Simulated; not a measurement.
All-electron atom: Cm VII in [Rn] 5f4 (the NIST ground configuration). All-electron calculation, scalar-relativistic Kohn-Sham, Slater X-alpha with alpha = 0.852, spin-polarised, spherical densities, finite nucleus; open shells are filled with parallel spins first (spin-orbit coupling, left out, can overturn this in heavy ions); Fermi nuclear charge, rms radius 5.8153 fm. Program: a radial shooting solver on a logarithmic mesh with Libxc functionals.

Unscreened Slater integrals over Kohn-Sham orbitals (cm^-1). They are taken over the spin-up orbitals.

\begin{tabular}{lr}
integral & value \\ \hline
F0(5f,5f) & 190610 \\
F2(5f,5f) & 97560 \\
F4(5f,5f) & 64698 \\
F6(5f,5f) & 47867 \\
F0(5f,6p) & 150380 \\
F2(5f,6p) & 66949 \\
G2(5f,6p) & 39143 \\
G4(5f,6p) & 30273 \\
F0(5f,6s) & 168430 \\
G3(5f,6s) & 50303 \\
F0(5f,5d) & 214090 \\
F2(5f,5d) & 106110 \\
F4(5f,5d) & 69752 \\
G1(5f,5d) & 128820 \\
G3(5f,5d) & 80351 \\
G5(5f,5d) & 57644 \\
F0(6p,6p) & 132560 \\
F2(6p,6p) & 73188 \\
F0(6p,6s) & 142260 \\
G1(6p,6s) & 90064 \\
F0(6p,5d) & 159430 \\
F2(6p,5d) & 56551 \\
G1(6p,5d) & 16464 \\
G3(6p,5d) & 16143 \\
F0(6s,6s) & 155880 \\
F0(6s,5d) & 181860 \\
G2(6s,5d) & 31614 \\
F0(5d,5d) & 250000 \\
F2(5d,5d) & 132670 \\
F4(5d,5d) & 90708 \\
\end{tabular}

Derived for the open shells (J is the average intra-shell exchange parameter used in DFT+U). 5f: F4/F2 = 0.663, F6/F2 = 0.491, J = (286 F2 + 195 F4 + 250 F6)/6435 = 8156 cm^-1.

Timing: the calculation behind this took 0.41 s (wall time) on one thread (processor not recorded).
